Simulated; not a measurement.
Reactions of CH5ClO2Ti, SMILES `[CH3][Ti]([OH])([OH])[Cl]`.

Gas-phase electronic energies from the program, PBE0-D4/def2-TZVP geometries. CCSD(T)/CBS adds triple-zeta CCSD(T) − MP2 to the extrapolated MP2 energy (def2 sets, frozen cores). DFT in def2-TZVPP. def2 core potentials past Kr. For Ge, Hf, Se, Ti, W outer-core shells are correlated without core-valence functions, which leaves a few kJ/mol of doubt a bond. Scalar relativity is left out up to krypton. One conformer a species, not always the lowest.

```tsv
reaction	CCSD(T)/CBS(def2) (kJ/mol)
`[CH3][Ti]([OH])([OH])[Cl]` + `[NH2][Hf]([Cl])([Cl])[Cl]` → `[NH2][Ti]([OH])([OH])[Cl]` + `[CH3][Hf]([Cl])([Cl])[Cl]`	17
`[CH3][Ti]([OH])([OH])[Cl]` + `FB1CO1` → `[CH3][Ti]([OH])([OH])[F]` + `ClB1CO1`	?
`[CH3][Ti]([OH])([OH])[Cl]` + `[OH][Al]([F])[SeH]` → `[CH3][Ti]([OH])([OH])[OH]` + `[F][Al]([Cl])[SeH]`	13
`[CH3][Ti]([OH])([OH])[Cl]` + `Cl[SiH2][GeH3]` → `[CH3][Ti]([OH])([Cl])[Cl]` + `O[SiH2][GeH3]`	?
`[CH3][Ti]([OH])([OH])[Cl]` + `O[SiH](F)F` → `[OH][Ti]([OH])([F])[Cl]` + `C[SiH](O)F`	-26
`[CH3][Ti]([OH])([OH])[Cl]` + `[NH2][W](=[O])(=[S])[Cl]` → `[OH][Ti]([OH])([Cl])[Cl]` + `[CH3][W]([NH2])(=[O])=[S]`	-39
`[CH3][Ti]([OH])([OH])[Cl]` + `OC(F)=[Se]` → `[OH][Ti]([OH])([OH])[Cl]` + `CC(F)=[Se]`	-134
`[CH3][Ti]([OH])([OH])[Cl]` + `CC1=CC(C(F)(F)F)=[O+][Ti-]([F])([F])([Cl])[O]1` → `CC1=CC(C(F)(F)F)=[O+][Ti-]([OH])([OH])([Cl])[O]1` + `[CH3][Ti]([F])([F])[Cl]`	-2
```

Problem. Fill in the missing values. (Best estimate.)

Solution. The program gave: `[CH3][Ti]([OH])([OH])[Cl]` + `FB1CO1` → `[CH3][Ti]([OH])([OH])[F]` + `ClB1CO1`: +30.5 kJ/mol; `[CH3][Ti]([OH])([OH])[Cl]` + `Cl[SiH2][GeH3]` → `[CH3][Ti]([OH])([Cl])[Cl]` + `O[SiH2][GeH3]`: -15.9 kJ/mol.

Largest T1 diagnostic: 0.024, for `[NH2][Ti]([OH])([OH])[Cl]`.

Wall times of runs on species here (5 to 20 atoms): PBE0-D4/def2-TZVPP single point (25 runs), 1.1 to 7 s each on 2 to 11 threads, plus one NVIDIA H100 GPU for 2 of the runs; CCSD(T)/def2-TZVPP single point (25 runs), 4.9 s to 6.5 min each on 2 to 11 threads, plus one NVIDIA H100 GPU for 3 of the runs. They ran on various AMD EPYC, Arm Neoverse and Intel Xeon processors (where recorded). Some hosts and some GPUs were shared, so the times are rough. The program was a development build.
